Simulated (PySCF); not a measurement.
## Spin-orbit coupling and the fourth ionisation energy along the 6p block

Two-component X2C-1e calculated with PySCF 2.14: MP2 on generalised Hartree-Fock spinors (GMP2), with spin-orbit coupling off and on (screened by Boettger's factors); no Breit or QED terms. Values in eV; the references (NIST) lie between the lowest levels. Elements whose determinants are no pure J levels are left out.

```json
{"element": "Tl (x2c-SVPall-2c, [Kr] 4d10 4f14 frozen)", "configurations": "[Xe] 4f14 5d10 → [Xe] 4f14 5d9", "spin-free": "51.765", "with spin-orbit": "50.793", "shift": "-0.971", "reference": "51.14 ± 0.04"}
{"element": "Pb (x2c-SVPall-2c, [Kr] 4d10 4f14 frozen)", "configurations": "[Xe] 4f14 5d10 6s1 → [Xe] 4f14 5d10", "spin-free": "41.906", "with spin-orbit": "41.929", "shift": "0.023", "reference": "42.333"}
{"element": "Bi (x2c-SVPall-2c, [Kr] 4d10 4f14 frozen)", "configurations": "[Xe] 4f14 5d10 6s2 → [Xe] 4f14 5d10 6s1", "spin-free": "44.400", "with spin-orbit": "44.433", "shift": "0.033", "reference": "45.37 ± 0.06"}
{"element": "Po (x2c-SVPall-2c, [Kr] 4d10 4f14 frozen)", "configurations": "[Xe] 4f14 5d10 6s2 6p1 → [Xe] 4f14 5d10 6s2", "spin-free": "34.157", "with spin-orbit": "36.666", "shift": "2.509", "reference": "36 ± 1.7 (t)"}
{"element": "At (x2c-SVPall-2c, [Kr] 4d10 4f14 frozen)", "configurations": "[Xe] 4f14 5d10 6s2 6p2 → [Xe] 4f14 5d10 6s2 6p1", "spin-free": "37.238", "with spin-orbit": "38.850", "shift": "1.612", "reference": "39.65 (s)"}
```

The largest shift is at Po, 2.509 eV, where spin-orbit coupling lowers the species with more electrons by more than the one with fewer (starting occupations 6p1/2^1 and closed).

What remains against the references is mostly the basis and correlation beyond MP2. References marked (s) are semi-empirical, (t) theoretical.
